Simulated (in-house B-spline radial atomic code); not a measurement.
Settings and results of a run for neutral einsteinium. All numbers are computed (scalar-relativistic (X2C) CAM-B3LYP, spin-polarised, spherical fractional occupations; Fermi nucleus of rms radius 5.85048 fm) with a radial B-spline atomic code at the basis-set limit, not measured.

Command:
```bash
python run_scf.py task.json out
```
Settings (nuclear radius in fm, mass in u):
```
Z                99
configuration    [Rn] 5f11 7s2
hamiltonian      x2c
method           camb3lyp
spin_polarised   True
nucleus          fermi
rms_radius       5.85048
atomic_mass      252.08298
speed_of_light   137.035999084
```

Output (hartree, bohr):
```
 radial grid: 76 intervals, B-splines of order 8, outer radius 50 bohr

 iter        energy (Eh)    residual
    1      -33840.124856    1.95e+00
    2      -33834.576197    2.59e-01
    3      -33840.106754    2.47e-01
    4      -33842.480912    6.42e-02
    5      -33842.382969    7.92e-02
    6      -33842.590892    2.39e-02
    7      -33842.618359    6.38e-03
    8      -33842.619883    7.99e-04
    9      -33842.619915    6.78e-05
   10      -33842.619915    1.12e-05
   11      -33842.619915    1.63e-06
   12      -33842.619915    2.43e-07

 total energy                    -33842.61992
 kinetic                           43321.7788
 electron-nucleus                 -89151.8104
 Hartree                           12548.1551
 exact exchange                     -112.3707
 exchange-correlation               -448.3726

 orbital      occ     eigenvalue          <r>       <r^2>       <1/r>       r_max
 1s up      1.000     -5089.7885    0.0112076 0.000184512     166.909    0.005947
 1s down    1.000     -5089.7885    0.0112076 0.000184512     166.909    0.005947
 2s up      1.000      -980.3371    0.0500252  0.00304368     40.4575     0.04272
 2s down    1.000      -980.3365    0.0500251  0.00304366     40.4576     0.04272
 2p up      3.000      -800.2322    0.0477479  0.00281761     27.4201     0.03656
 2p down    3.000      -800.2316    0.0477478  0.00281759     27.4201     0.03656
 3s up      1.000      -253.9586     0.131414   0.0199417     14.0535      0.1224
 3s down    1.000      -253.9404      0.13141   0.0199406     14.0542      0.1224
 3p up      3.000      -204.4861     0.136722   0.0218257     10.6689      0.1262
 3p down    3.000      -204.4663     0.136717   0.0218244     10.6694      0.1262
 3d up      5.000      -162.6793     0.126122   0.0185945     9.49582       0.104
 3d down    5.000      -162.6615     0.126115   0.0185925     9.49632       0.104
 4s up      1.000       -67.7667     0.283911   0.0911715     5.87616      0.2719
 4s down    1.000       -67.7553     0.283925   0.0911778     5.87539      0.2719
 4p up      3.000       -51.5072     0.307316    0.107421     4.71751      0.2924
 4p down    3.000       -51.4974     0.307314    0.107413     4.71719      0.2924
 4d up      5.000       -35.7285     0.319616    0.117538      4.1638      0.2965
 4d down    5.000       -35.7173     0.319584    0.117502     4.16379      0.2965
 5s up      1.000       -15.6928      0.57978    0.375989      2.6033       0.555
 5s down    1.000       -15.6355     0.579056    0.375062     2.60804      0.5545
 5p up      3.000       -10.4510     0.652995    0.478847     2.12741      0.6171
 5p down    3.000       -10.3766     0.652045    0.477495     2.13158      0.6164
 4f up      7.000       -20.1934     0.310226    0.111832     3.80366      0.2538
 4f down    7.000       -20.1726     0.310232    0.111819     3.80322      0.2539
 5d up      5.000        -5.0914     0.760422    0.657135     1.75643      0.6924
 5d down    5.000        -4.9943     0.759275    0.655304     1.75998      0.6914
 6s up      1.000        -2.3191      1.28342     1.84466     1.06536       1.168
 6s down    1.000        -2.2554      1.29064     1.86637     1.05765        1.17
 6p up      3.000        -1.0596      1.61916     2.96928    0.804641       1.409
 6p down    3.000        -1.0161      1.63791     3.04168    0.793859       1.418
 5f up      7.000        -0.3270      1.13919     1.61612     1.18293      0.8475
 5f down    4.000        -0.1283      1.19739     1.85579     1.14967      0.8507
 7s up      1.000        -0.2032      3.90663      17.425    0.322386       3.239
 7s down    1.000        -0.1994      3.94951     17.8092    0.318732       3.276
```


Caution: exact exchange at fractional occupations of open shells leaves self-interaction of up to several eV.

One-electron X2C: radii and densities carry no picture-change correction, so inner-shell <1/r> comes out high (for 1s by about 2 % at Z = 33, 5 % at 54, 10 % at 75, 30 % at 118) and <r> low.

The run behind this took 2.9 s (wall time) on one thread (processor not recorded).
